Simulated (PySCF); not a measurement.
Two-component Hartree-Fock for Rf(82+) (rutherfordium, charge +82)

Start: [Ar] 3d4; 3d3/2 filled at m_j = -3/2, -1/2, +1/2, +3/2. Calculated with PySCF 2.14 in an uncontracted even-tempered set (14 s from 35 bohr⁻², ratio 2.8; 13 p from 45 bohr⁻², ratio 2.8; 8 d from 45 bohr⁻², ratio 2.8; 3 f from 140 bohr⁻², ratio 3): generalised Hartree-Fock with the X2C-1e Hamiltonian and a Gaussian nucleus; one run each with spin-orbit coupling (SO) switched off, then screened by Boettger's factors.

```
spinor shell  electrons  ε, spin-free (eV)  ε, screened SO (eV)  weight of nominal j (screened SO)  rms radius, screened SO (bohr)
       1s1/2          2          -165099.3            -164903.1                              1.000                          0.0125
       2s1/2          2           -38187.3             -38114.6                              1.000                          0.0505
       2p1/2          2           -31686.0             -37189.8                              1.000                          0.0418
       2p3/2          4           -31686.0             -29908.6                              1.000                          0.0527
       3s1/2          2           -14549.1             -14525.8                              1.000                           0.126
       3p1/2          2           -12706.7             -14168.0                              1.000                           0.119
       3p3/2          4           -12706.7             -12212.7                              1.000                           0.139
       3d3/2          4           -11576.5             -11769.2                              1.000                           0.117
```

```csv
quantity,spin-free,screened SO
E (hartree),-30269.13260,-30496.31507
M_J,0,0
⟨J²⟩,4.000,0.000
⟨L²⟩,6.000,2.698
⟨S²⟩,6.000,2.698
```

Breit and QED terms are absent; they matter most for the inner s and p1/2 levels.

Densities and radii are taken from the X2C orbitals without a picture-change correction, which distorts them close to the nucleus.

Without spin-orbit coupling the j labels of p, d and f shells carry no meaning; the spin-free column gives the mean over the occupied spinors of each nl shell, and its ⟨J²⟩ belongs to a mixture of degenerate components.

Time and hardware: of two timed runs behind this, the shorter took 7.6 s of wall time and the longer 14 s, on one thread of Arm Neoverse N1. The hosts were shared, so the times are rough. Work shared with other runs, such as the integrals, isn't counted.
